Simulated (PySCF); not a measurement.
**Substituent effects on chemical shifts**

Parent skeleton `[Cl:1][CH:2]1[CH:3]=[CH:4][SiH2:5]1`; one hydrogen on atom 3 is replaced by X. Hydrogens on one atom are averaged.

No relativistic terms, single conformer, no solvent model. GIAO PBE0/pcSseg-1 shieldings; coordinates at the GFN2-xTB level; PySCF 2.14.

Shifts are taken against calculated references (same method and geometry level): ³⁵Cl (σ = 949.78 ppm) against HCl; ¹³C (σ = 186.93 ppm) and ²⁹Si (σ = 349.16 ppm) and ¹H (σ = 31.72 ppm) vs TMS.

Known members:
```tsv
X	Cl1	C2	C3	C4	Si5	H(C2)	H(C4)	H(Si5)
ethynyl	135.7	56.3	156.7	152.6	-29.2	4.38	6.66	4.94
CN	147.1	55.3	146.7	163.6	-25.2	4.49	7.17	5.00
```

Four more derivatives gave (δ, ppm):
```tsv
compound	Cl1	C2	C3	C4	Si5	H(C2)	H(C4)	H(Si5)
1	117.4	50.5	173.5	143.6	-31.8	4.65	6.35	4.95
2	126.7	53.6	175.2	113.3	-55.6	4.47	5.13	4.58
3	124.4	53.9	166.0	122.4	-44.3	4.39	6.31	4.74
4	111.3	50.9	178.0	136.8	-34.1	4.39	6.03	4.91
```

Task: Their substituents are CH2Cl, F, OCOCH3, allyl. Which is which?

Result: 1: X = CH2Cl (ClCC1=C[SiH2][C@H]1Cl); 2: X = F (FC1=C[SiH2][C@@H]1Cl); 3: X = OCOCH3 (CC(=O)OC1=C[SiH2][C@H]1Cl); 4: X = allyl (C=CCC1=C[SiH2][C@H]1Cl).

Time and hardware: 6 timed runs behind this (PBE0/pcSseg-1 NMR shielding; inputs of 10 to 17 atoms) took 15 to 41 s of wall time each (median 29 s), on one thread of various Arm Neoverse and Intel Xeon processors. The hosts were shared, so the times are rough.
